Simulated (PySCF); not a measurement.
Identify the unknown among the candidates.

All candidates are C6H14O.

| technique | computed result |
| --- | --- |
| 1H NMR | chemical shifts (computed TMS as zero) by class: 3.52 (2 H), 1.12 (12 H) ppm [GIAO PBE0/pcSseg-1] |
| Dipole | 1.23 D [PBE0/pcSseg-1] |
| 13C NMR | chemical shifts (computed TMS as zero) by class: 71.9 (2 C), 24.5 (4 C) ppm [GIAO PBE0/pcSseg-1] |
| Rotational structure | rotational constants A, B, C: 4.125, 1.543, 1.364 GHz [GFN2-xTB] |
| NMR, other nuclei | isotropic shieldings of nuclei other than C and H, by class: 241 (1 O) ppm [GIAO PBE0/pcSseg-1] |

Gas-phase values; electronic properties from PySCF, density fitting. Levels stand in brackets. The structure is a single GFN2-xTB conformer in the gas phase; no vibrational or solvent corrections. NMR values are class means; diastereotopic atoms form classes of their own.

**Question.** Which candidate is it?
A. `CCOCC(C)C`
B. `CCC(CC)CO`
C. `CCOC(C)(C)C`
D. `CC(C)OC(C)C`
E. `CC[C@@H](C)[C@H](C)O`

**Answer.** D. It is `CC(C)OC(C)C`. Numbering: `[CH3:1][CH:2]([CH3:3])[O:4][CH:5]([CH3:6])[CH3:7]`. Its formula, C6H14O, gives 0 degrees of unsaturation, so no ring and no π bond. 6 carbons fall into 2 classes; from least to most shielded: sp3 carbon bound to oxygen [C2/C5] (71.9 ppm, 2 C), methyl carbon [C1/C3/C6/C7] (24.5 ppm, 4 C, up to 3.8 ppm apart in this geometry). Hydrogen classes from least to most shielded: 2 H on 2 like atoms (sp3 carbon bound to oxygen), C2/C5 (3.52 ppm), 12 H on 4 methyl carbons, C1/C3/C6/C7 (1.12 ppm, a mean of values up to 0.8 ppm apart in this geometry). The other shieldings belong to: 241 ppm, ether oxygen [O4]. The optimised geometry has point group C2 and is an asymmetric top.

The others, at the same levels:
- `CCOCC(C)C` fails: it has 5 carbon classes against 2; its computed 13C shifts are 79.8 (1 C), 70.1 (1 C), 33.9 (1 C), 21.6 (2 C), 15.9 (1 C) ppm, 1H shifts are 3.87 (2 H), 3.16 (2 H), 1.76 (1 H), 1.19 (3 H), 0.95 (6 H) ppm and rotational constant A is 5.336 GHz (against 4.125 GHz).
- `CC[C@@H](C)[C@H](C)O` fails: it has 6 carbon classes against 2; its computed 13C shifts are 75.6 (1 C), 45.6 (1 C), 24.0 (1 C), 23.5 (1 C), 19.0 (1 C), 15.2 (1 C) ppm, 1H shifts are 3.59 (1 H), 1.30 (1 H), 1.15 (3 H), 1.14 (3 H), 1.06 (3 H), 0.84 (1 H), 0.77 (1 H), -0.16 (1 H) ppm and rotational constant A is 3.427 GHz (against 4.125 GHz).
- `CCOC(C)(C)C` fails: it has 4 carbon classes against 2; its computed 13C shifts are 74.5 (1 C), 60.5 (1 C), 29.6 (3 C), 18.6 (1 C) ppm, 1H shifts are 3.58 (2 H), 1.25 (3 H), 1.24 (9 H) ppm and smallest rotational constant is 1.532 GHz (against 1.364 GHz).
- `CCC(CC)CO` fails: it has 4 carbon classes against 2; its computed 13C shifts are 78.9 (1 C), 52.5 (1 C), 31.3 (2 C), 15.6 (2 C) ppm, 1H shifts are 3.88 (2 H), 1.39 (2 H), 1.23 (6 H), 1.08 (2 H), 0.59 (1 H), -0.05 (1 H) ppm and rotational constant A is 3.324 GHz (against 4.125 GHz).

Each candidate is one conformer, not necessarily the lowest. Dipoles, sizes and rotational constants follow the conformer. The torsions of the flexible species, by atom-mapped SMILES:
- `[CH3:1][CH:2]([CH3:3])[O:4][CH:5]([CH3:6])[CH3:7]`: C1–C2–O4–C5 -86°, C2–O4–C5–C6 153°
- `[CH3:1][CH2:2][O:3][CH2:4][CH:5]([CH3:6])[CH3:7]`: C1–C2–O3–C4 -71°, C2–O3–C4–C5 -171°, O3–C4–C5–C6 -65°
- `[CH3:1][CH2:2][C@@H:3]([CH3:4])[C@H:5]([CH3:6])[OH:7]`: C1–C2–C3–C4 78°, C2–C3–C5–C6 73°, H–O7–C5–C3 66°
- `[CH3:1][CH2:2][O:3][C:4]([CH3:5])([CH3:6])[CH3:7]`: C1–C2–O3–C4 180°, C2–O3–C4–C5 180°
- `[CH3:1][CH2:2][CH:3]([CH2:4][CH3:5])[CH2:6][OH:7]`: C1–C2–C3–C4 -73°, C2–C3–C4–C5 171°, C2–C3–C6–O7 -165°, H–O7–C6–C3 55°

Time and hardware: 8 timed runs behind this (inputs of 21 atoms) took 20 s to 1.8 min of wall time each (median 46 s), on one thread of various AMD EPYC, Arm Neoverse and Intel Xeon processors (where recorded). Some hosts were shared with other jobs.
